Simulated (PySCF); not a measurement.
**A survey of ¹⁷O NMR shifts**

All values are calculated (PySCF): coordinates at the GFN2-xTB level, σ from GIAO-PBE0/pcSseg-1. In vacuum, a single conformation, fast rotation and ring inversion assumed for equivalent nuclei, relativity neglected.

Shieldings were converted by a linear fit to measured shifts: ¹⁷O (scatter 10.7 ppm rms, 12.2 ppm with the 3 outliers that the fit left out vs liquid water, solution or neat liquid). Occasional misses reach two or three times the rms, and more in compound classes unlike the fitted ones.

(1) Give the ¹⁷O shifts of `O=C1CC(=O)[C@H](C(F)F)C1`, `CC[C@]1(F)C=CC1=O`.

(2) Match the shifts 535.9, 501.6, 277.3, 39.1 ppm to `C=C(C)CC(F)=C=O`, `C#C[P@@H](=O)C1CCC1`, `CC(C)c1occp1`, `C[C@]1(F)CC=CC1=O`.

## Answers

(1) 
| compound | environment | δ (ppm) |
| --- | --- | --- |
| [O:1]=[C:2]1[CH2:3][C:4](=[O:5])[C@H:6]([CH:7]([F:8])[F:9])[CH2:10]1 | O1: ketone oxygen | 577.3 |
| [O:1]=[C:2]1[CH2:3][C:4](=[O:5])[C@H:6]([CH:7]([F:8])[F:9])[CH2:10]1 | O5: ketone oxygen | 573.4 |
| CC[C@]1(F)C=CC1=O | ketone oxygen | 496.7 |

(2) 535.9: C[C@]1(F)CC=CC1=O (ketone oxygen); 501.6: C=C(C)CC(F)=C=O (carbonyl oxygen); 277.3: CC(C)c1occp1 (aromatic ring oxygen); 39.1: C#C[P@@H](=O)C1CCC1 (P=O oxygen).

Timing: 6 timed runs behind this (PBE0/pcSseg-1 NMR shielding; inputs of 15 to 17 atoms) took 21 to 57 s of wall time each (median 27 s), on one thread of Arm Neoverse N1 or Arm Neoverse V2 (where recorded). Some hosts were shared with other jobs.
